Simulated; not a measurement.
C6H16BN (`CC(C)B(N)C(C)C`), 24 atoms. Charge 0, multiplicity 1. Hardware: A = 4 threads of an AMD EPYC 7R13 on a shared host and a share of an NVIDIA H100 80 GB; B = 4 threads of an AMD EPYC 7R13 on a shared host. Correlated methods freeze the cores. Open-shell runs search over several starts.

Task: How many basis functions does each run have, and how long does it take? RHF-MP2/def2-QZVPP energy [A]; UKS PBE0-D4/def2-TZVPP energy of the cation [A]; UHF-MP2/def2-QZVPP energy of the cation [A]; RHF-CCSD(T)/def2-SVP energy [A]; RKS ωB97M-V/def2-QZVPP energy [A]; UHF-CCSD(T)/def2-TZVPP energy of the cation [A]; RKS PBE-D4/def2-TZVPP energy and forces [A]; RHF-CCSD(T)/def2-TZVPP energy [A]; RKS SPW92 (LDA)/def2-TZVPP energy [A]; RKS PBE0-D4/def2-SVP energy [B]; RKS BHLYP-D4/def2-TZVPP energy [A]; RKS r2SCAN-D4/def2-TZVPP energy and forces [A]. (Estimate.)

Result: the program gave: Other jobs shared the machine, so times are rough.

```tsv
level	job	functions	wall time	peak host memory (GiB)
RKS SPW92 (LDA)/def2-TZVPP	energy [A]	472	2.8 s	1
RKS PBE-D4/def2-TZVPP	energy and forces [A]	472	3.1 s	1.1
RKS PBE0-D4/def2-SVP	energy [B]	192	3.4 s	0.72
RKS BHLYP-D4/def2-TZVPP	energy [A]	472	3.8 s	1.1
RHF-CCSD(T)/def2-SVP	energy [A]	192	4 s	0.8
RKS r2SCAN-D4/def2-TZVPP	energy and forces [A]	472	5.5 s	1.1
RKS ωB97M-V/def2-QZVPP	energy [A]	936	7.5 s	1.6
RHF-MP2/def2-QZVPP	energy [A]	936	7.5 s	1.6
UKS PBE0-D4/def2-TZVPP	energy of the cation [A]	472	8 s	1.1
RHF-CCSD(T)/def2-TZVPP	energy [A]	472	26 s	1
UHF-MP2/def2-QZVPP	energy of the cation [A]	936	45 s	1.9
UHF-CCSD(T)/def2-TZVPP	energy of the cation [A]	472	6.6 min	2.5
```
